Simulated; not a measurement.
Values are calculated unless marked as measured or tabulated.
Species: neutral oganesson. Configuration: [Rn] 5f14 6d10 7s2 7p6 (a chosen configuration; the ground configuration is not known). Code: a radial shooting solver on a logarithmic mesh with Libxc functionals. Model: Dirac Kohn-Sham, BLYP, spin-unpolarised, spherical densities, point nucleus.

X-ray form factor f0, the Fourier transform of the density (f0(0) = 118):

sin(theta)/lambda (1/angstrom),f0 (electrons)
0.05,116.254
0.1,111.853
0.15,106.315
0.2,100.632
0.25,95.185
0.3,90.077
0.4,80.926
0.5,73.105
0.6,66.430
0.8,55.753
1,47.734
1.25,40.386
1.5,35.030
2,27.232

Run time: the run behind this took 0.32 s of wall time on one thread (processor not recorded).
